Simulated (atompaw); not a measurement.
## hafnium PAW (atompaw): all-electron and pseudo phase curves

atompaw 4.2.0.5 input, output lines left out:

```
Hf 72
LDA-PW scalarrelativistic loggrid 2001 logderivrange -4 5 226
6 6 5 4 0 0
6 0 0
6 1 0
5 2 1
0 0 0
c
c
c
c
c
v
c
c
c
c
v
c
c
v
c
2
3.00 2.25 2.15 2.75
y
0.25
n
y
-0.85
n
y
-1.35
n
custom rrkj vanderbiltortho besselshape
bessel
3.00
2.65
3.00
3.00
2.30
2.30
```

The phase is arctan(r·u′/u) with u = r·R(r), unwrapped; energies in Ry, scanned from -4 to 5 Ry. A pole is an energy at which the radial function vanishes at the test radius. The pseudo phase is shifted by a multiple of π to meet the all-electron one at the reference energy, and phase errors are pseudo minus all-electron; the curves can meet again beyond the range given. Levels narrower than the energy grid can be missing from the lists of poles.

For each channel, where are the poles, and over which energies does the pseudopotential scatter like the atom?

```tsv
channel	radius (bohr)	reference energy (Ry)	poles, all-electron	poles, pseudo	unbroken range about the reference energy with phases within 0.05 rad	phase error 1 Ry above the reference energy (rad)
s	3.00	-1.92	-0.55	-0.55	below 2.2	-0.000
p	3.00	-1.41	0.77	0.47, 1.38	below 0.5	-0.001
d	3.00	-2.02	-1.69, 3.09	-1.69, 3.41	below 4.6	+0.000
```

Phases in the d channel:

```csv
E (Ry),all-electron,pseudo
-4.00,1.343,1.343
-3.76,1.327,1.327
-3.52,1.307,1.308
-3.28,1.280,1.281
-3.04,1.242,1.242
-2.80,1.178,1.178
-2.56,1.047,1.047
-2.32,0.611,0.611
-2.08,-0.919,-0.919
-1.84,-1.461,-1.461
-1.60,-1.617,-1.617
-1.36,-1.700,-1.700
-1.12,-1.763,-1.763
-0.88,-1.824,-1.824
-0.64,-1.893,-1.893
-0.40,-1.986,-1.985
-0.16,-2.128,-2.124
0.08,-2.381,-2.370
0.32,-2.874,-2.842
0.56,-3.566,-3.520
0.80,-4.041,-4.006
1.04,-4.283,-4.257
1.28,-4.416,-4.396
1.52,-4.500,-4.482
1.76,-4.557,-4.540
2.00,-4.599,-4.583
2.24,-4.632,-4.616
2.48,-4.659,-4.642
2.72,-4.682,-4.664
2.96,-4.702,-4.683
3.20,-4.721,-4.699
3.44,-4.738,-4.714
3.68,-4.755,-4.728
3.92,-4.772,-4.741
4.16,-4.790,-4.753
4.40,-4.809,-4.766
4.64,-4.831,-4.778
4.88,-4.856,-4.791
```

The atompaw run behind this took 21 s of wall time on one thread (processor not recorded).
